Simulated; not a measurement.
BH3 adduct: binding per atom (eV) at several levels, gas phase, relaxed structures. Binding counts from free atoms in the multiplicity of their measured ground term, without zero-point energy. The structures are stationary points that may keep the symmetry of their start. Correlated methods freeze inner cores and use unrestricted references for open shells.

| species | state | geometry | PBE-D4/def2-SVP | PBE-D4/def2-TZVP | PBE-D4/def2-TZVPD | PBE0-D4/def2-SVP | PBE0-D4/def2-TZVPD | MP2/def2-TZVP |
| --- | --- | --- | --- | --- | --- | --- | --- | --- |
| B(NHMe2)H3 (C2H10BN) | singlet | PBE0-D4/def2-SVP | 3.76 | 3.73 | 3.74 | 3.72 | 3.70 | 3.56 |
| B(phosphinine)H3 (C5H8BP) | singlet | PBE0-D4/def2-SVP | 4.52 | 4.49 | 4.49 | 4.44 | 4.41 | 4.27 |
| B(THF)H3 (C4H11BO) | singlet | PBE-D4/def2-SVP | 4.11 | 4.07 | 4.07 | 4.06 | 4.01 | 3.90 |

Timing: 35 timed runs behind this took 0.85 to 55 s of wall time each (median 9.5 s), on 2 to 4 threads of various AMD EPYC, Arm Neoverse and Intel Xeon processors, plus one NVIDIA H100 GPU for 4 of the runs. Shared hosts and GPUs; development build.
